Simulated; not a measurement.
All-electron atom: Mc I in [Rn] 5f14 6d10 7s2 7p3 (a chosen configuration; the ground configuration is not known). Method: scalar-relativistic Kohn-Sham, PBE, spin-polarised, spherical densities, point nucleus; open shells are filled with parallel spins first (spin-orbit coupling, left out, can overturn this in heavy ions); computed with a radial shooting solver on a logarithmic mesh with Libxc functionals.

Local quantities along the radius. ELF = 1/(1 + alpha^2) is the electron localisation function; alpha = (tau - tau_W)/tau_unif compares the Pauli kinetic energy density with that of the uniform gas (summed over spins); 4 pi r^2 rho is in e/bohr; -r V(r) is the screened charge that the Kohn-Sham potential of spin up presents (atomic units). tau is taken from the large components.

r (bohr),ELF,alpha,4 pi r^2 rho,-r V(r)
0.001141,1.000,0.01901,95.61,113.9
0.001349,0.999,0.02292,108.9,113.7
0.001583,0.999,0.02781,122.3,113.5
0.001858,0.999,0.03431,135.9,113.2
0.00218,0.998,0.04315,149.3,112.9
0.002559,0.997,0.05548,161.8,112.5
0.003003,0.995,0.07313,172.7,112.1
0.003524,0.990,0.09910,181.0,111.7
0.004135,0.981,0.1384,185.9,111.1
0.004853,0.962,0.1993,186.8,110.5
0.005695,0.920,0.2953,183.5,109.8
0.006683,0.834,0.4461,176.4,109.0
0.007842,0.688,0.6731,167.0,108.0
0.009277,0.504,0.9921,157.4,106.9
0.01089,0.374,1.293,151.9,105.7
0.01278,0.329,1.427,153.5,104.3
0.01499,0.373,1.298,164.3,102.8
0.01759,0.491,1.019,184.3,101.1
0.02065,0.632,0.7635,209.4,99.19
0.02423,0.729,0.6094,232.0,97.04
0.02843,0.759,0.5628,243.6,94.65
0.03337,0.715,0.6309,238.7,92.00
0.03916,0.583,0.8458,220.0,89.08
0.04595,0.415,1.187,199.3,85.87
0.05392,0.347,1.372,192.0,82.39
0.06328,0.433,1.145,205.7,78.67
0.07485,0.605,0.8082,231.8,74.49
0.08784,0.692,0.6676,243.6,70.22
0.1031,0.644,0.7436,226.5,65.71
0.121,0.465,1.073,191.2,61.00
0.142,0.342,1.386,168.2,56.13
0.1666,0.444,1.120,174.4,51.25
0.1955,0.635,0.7577,190.3,46.34
0.2294,0.699,0.6570,181.2,41.48
0.2692,0.589,0.8351,140.5,36.77
0.3159,0.354,1.350,97.42,32.21
0.3708,0.320,1.456,79.54,27.87
0.4351,0.536,0.9305,81.52,23.83
0.5106,0.649,0.7356,80.45,19.96
0.604,0.590,0.8335,66.18,16.25
0.7088,0.476,1.048,48.62,13.15
0.8318,0.434,1.141,35.62,10.51
0.9761,0.493,1.015,27.52,8.302
1.145,0.557,0.8916,21.39,6.460
1.344,0.560,0.8866,15.81,4.950
1.577,0.520,0.9603,10.96,3.759
1.851,0.479,1.044,7.220,2.859
2.172,0.465,1.073,4.604,2.202
2.549,0.497,1.006,2.898,1.732
2.992,0.563,0.8803,1.817,1.391
3.511,0.612,0.7957,1.109,1.121
4.153,0.593,0.8282,0.6095,0.8657
4.873,0.486,1.029,0.3046,0.6654
5.719,0.305,1.511,0.1310,0.5465
6.711,0.129,2.603,0.04704,0.4825
7.876,0.034,5.328,0.01344,0.3982
9.242,0.006,13.27,0.002895,0.2761
10.85,0.001,41.20,0.0004505,0.1617

On this mesh the ELF has minima near r = 0.013, 0.054, 0.14, 0.37, 0.83, 2.2 bohr, which separate the shells, and maxima near 0.028 (0.76), 0.088 (0.69), 0.23 (0.70), 0.51 (0.65), 1.3 (0.56), 3.5 (0.61).

Run time: the run behind this needed 0.47 s (wall time) on one thread (processor not recorded).
